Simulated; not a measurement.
Q: Coulomb parameter of the 5d shell of the iridium ion Ir+ in the model configuration [Xe] 4f14 5d6 6s1 6p1, as a second difference U = [E(n + 0.5) + E(n - 0.5) - 2 E(n)] / (0.5)^2 with all orbitals relaxed. "Bare": the charge of the atom changes with n. "Screened": the 6p shell takes up the change at fixed total charge, which measures U(5d,5d) + U(6p,6p) - 2 U(5d,6p). Calculated with a radial shooting solver on a logarithmic mesh with Libxc functionals: scalar-relativistic Kohn-Sham, SCAN, spin-unpolarised, spherical densities, finite nucleus; meta-GGA in the generalised Kohn-Sham scheme; Fermi nuclear charge, rms radius 5.4032 fm. Estimate both.

A: U(bare) = 11.034 eV, U(screened by 6p) = 2.080 eV, against the Slater integral F0(5d,5d) = 15.347 eV with frozen orbitals.

Run times: 5 timed runs behind this took 0.19 to 0.22 s of wall time each (median 0.2 s), on one thread (processor not recorded).
